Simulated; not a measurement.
The numbers below are computed, except where a source is named.
All-electron atom: Sm IV in [Kr] 4d10 4f5 5s2 5p5 5f1 (not the ground configuration). Level of theory: non-relativistic Kohn-Sham, revPBE, spin-polarised, spherical densities, point nucleus; open shells are filled with parallel spins first (spin-orbit coupling, left out, can overturn this in heavy ions); relativity is left out, which matters for an element this heavy (a radial shooting solver on a logarithmic mesh with Libxc functionals).

Unscreened Slater integrals over Kohn-Sham orbitals (cm^-1). They are taken over the spin-up orbitals.

F0(5f,5f): 47999
F2(5f,5f): 25571
F4(5f,5f): 16966
F6(5f,5f): 12518
F0(5f,4f): 63371
F2(5f,4f): 7966.5
F4(5f,4f): 3126.1
F6(5f,4f): 1924.5
G0(5f,4f): 2898.4
G2(5f,4f): 2897.3
G4(5f,4f): 2086.7
G6(5f,4f): 1573.1
F0(5f,5p): 60642
F2(5f,5p): 15591
G2(5f,5p): 5842.7
G4(5f,5p): 4058.1
F0(5f,5s): 61068
G3(5f,5s): 3200.7
F0(4f,4f): 239310
F2(4f,4f): 114250
F4(4f,4f): 71767
F6(4f,4f): 51652
F0(4f,5p): 150920
F2(4f,5p): 52166
G2(4f,5p): 25506
G4(4f,5p): 20223
F0(4f,5s): 162380
G3(4f,5s): 27500
F0(5p,5p): 125790
F2(5p,5p): 68470
F0(5p,5s): 131380
G1(5p,5s): 90734
F0(5s,5s): 138020

Derived for the open shells (J is the average intra-shell exchange parameter used in DFT+U). 4f: F4/F2 = 0.628, F6/F2 = 0.452, J = (286 F2 + 195 F4 + 250 F6)/6435 = 9259 cm^-1. 5p: J = F2/5 = 13690 cm^-1. 5f: F4/F2 = 0.663, F6/F2 = 0.490, J = (286 F2 + 195 F4 + 250 F6)/6435 = 2137 cm^-1.

Time and hardware: the run behind this needed 0.29 s of wall time on one thread (processor not recorded).
